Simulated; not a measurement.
Calculated with an electronic-structure code (gas phase, PBE0-D4/def2-TZVP geometries, no zero-point term in ΔE). CCSD(T)/CBS is the MP2 limit (def2-TZVPP, def2-QZVPP) plus CCSD(T) − MP2 in def2-TZVPP, frozen cores. This one scheme is used for every species. DFT in def2-TZVPP. B3LYP here is the variant with VWN-RPA as its local correlation; programs differ in this. HSE06 is defined as in plane-wave codes. Each species was taken in one conformer, which may not be the lowest.

`CNB[SiH2]C` + H₂ → `B[SiH2]C` + CH₃NH₂  (hydrogenolysis of a B–N bond)

```tsv
level	ΔE (kJ/mol)	difference from CCSD(T)/CBS
LDA (SPW92)	171.4	25.4
BLYP-D4	155.0	9.0
r2SCAN-D4	152.5	6.5
B97M-V	141.9	-4.1
B3LYP-D4	148.8	2.8
r2SCANh-D4	150.3	4.3
r2SCAN0-D4	147.3	1.3
HSE06-D4	148.2	2.2
BHLYP-D4	139.6	-6.4
CAM-B3LYP-D4	147.4	1.4
PBE-QIDH	144.6	-1.4
r2SCAN	150.3	4.3
B3LYP	138.0	-8.0
r2SCAN0	144.7	-1.3
CAM-B3LYP	140.9	-5.1
CCSD/CBS(def2)	137.9	-8.1
CCSD(T)/CBS	146.0	0
```

Largest T1 diagnostic among the species: 0.013.

From BLYP to BHLYP (50 % exact exchange), in def2-TZVPP and without D4, ΔE moves by −9.9 kJ/mol. The D4 term adds +10.8 kJ/mol with B3LYP and +6.2 kJ/mol with PBE0; it sums over pairs of atoms, weighted by their polarisabilities, and B3LYP, whose exchange is more repulsive, gets the larger term. In def2-TZVPP, CCSD(T) changes the Hartree–Fock value by +38.0 kJ/mol (the triples alone add +8.1 kJ/mol) and MP2 changes it by +45.3 kJ/mol.

CCSD(T)/CBS has its own doubt, a few kJ/mol and more with outer-core shells, so smaller differences from it don't rank the levels.

Wall times of runs on species here (2 to 15 atoms): CCSD(T)/def2-QZVPP single point, 0.15 s on 2 threads; CAM-B3LYP-D4/def2-TZVPP single point (4 runs), 0.1 to 3.4 s each on 2 to 4 threads; B97M-V/def2-TZVPP single point (4 runs), 0.15 to 8 s each on 2 to 4 threads; PBE0-D4/def2-TZVP vibrational analysis (4 runs), 0.15 s to 2.9 min each on 2 to 4 threads. They ran on Arm Neoverse V2 or Intel Xeon Platinum 8581C (where recorded). Some hosts were shared, and the program was a development build.
